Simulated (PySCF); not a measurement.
AgCl, triplet, at a GFN2-xTB geometry (such geometries of metal compounds can be far from the true shape) (an excited spin state: the ground state of AgCl is a closed-shell singlet) (core potentials on Ag).

The PySCF input:
```python
from pyscf import gto, scf, dft

mol = gto.M(
    atom='''
Ag   -0.00000000   -0.00000000   -0.65923567
Cl    0.00000000    0.00000000    1.82259273
''',
    basis='def2-svp',
    ecp={'Ag': 'def2-svp'},
    spin=2,
    verbose=4,
)

mf = dft.UKS(mol)
mf.xc = 'camb3lyp'
mf = mf.density_fit(auxbasis='def2-universal-jkfit')
mf.kernel()
```

### Question
Predict the number of basis functions from DF-CAMB3LYP/def2-SVP run with PySCF.

### Answer
49

### Question
Predict the <S^2> from DF-CAMB3LYP/def2-SVP.

### Answer
2.004

### Question
What HOMO energy does DF-CAMB3LYP/def2-SVP give?

### Answer
-5.85 eV

### Question
What is the computed total energy (DF-CAMB3LYP/def2-SVP)?

### Answer
-16514.7308 eV

### Question
Give the dipole moment at the level DF-CAMB3LYP/def2-SVP.

### Answer
1.53 D

These values belong to the state on which the SCF converged, which isn't shown to be the lowest.
